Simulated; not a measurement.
Consider the formal exchange of groups at a Te–C bond: `CC(F)[TeH]` + `C=O` → `O=C[TeH]` + `CCF`.

Isolated molecules relaxed with PBE0-D4/def2-TZVP; ΔE leaves out vibrations. CCSD(T)/CBS is the MP2 limit (def2-TZVPP, def2-QZVPP) plus CCSD(T) − MP2 in def2-TZVPP, frozen cores. This one scheme is used for every species. Functionals use def2-TZVPP. def2 core potentials past Kr. For Te outer-core shells are correlated without core-valence functions, which leaves a few kJ/mol of doubt a bond.

```tsv
species	revPBE energy (Eh)
`CC(F)[TeH]`	-447.13284
`C=O`	-114.51994
`O=C[TeH]`	-382.60035
`CCF`	-179.07712
```

Q: Work out ΔE.

A: ΔE = (-382.60035) + (-179.07712) − (-447.13284) − (-114.51994) = -0.02469 Eh = -64.8 kJ/mol. CCSD(T)/CBS gives -41.0 kJ/mol.

Largest T1 diagnostic among the species: 0.016.

The D4 term adds +5.1 kJ/mol with B3LYP and +2.8 kJ/mol with PBE0; it sums over pairs of atoms, weighted by their polarisabilities, and B3LYP, whose exchange is more repulsive, gets the larger term. From r2SCAN to r2SCAN0 (25 % exact exchange), in def2-TZVPP and without D4, ΔE moves by +7.1 kJ/mol.

B3LYP here is the variant with VWN-RPA as its local correlation; programs differ in this.

Wall times of runs on species here (4 to 9 atoms): PBE0-D4/def2-TZVPP single point (4 runs), 0.35 to 2.5 s each; PBE0-D4/def2-TZVP vibrational analysis (4 runs), 4 s to 2.1 min each. They ran on 2 to 4 threads of Arm Neoverse V2 or virtual AMD Turin (where recorded). Some hosts were shared, and the program was a development build.
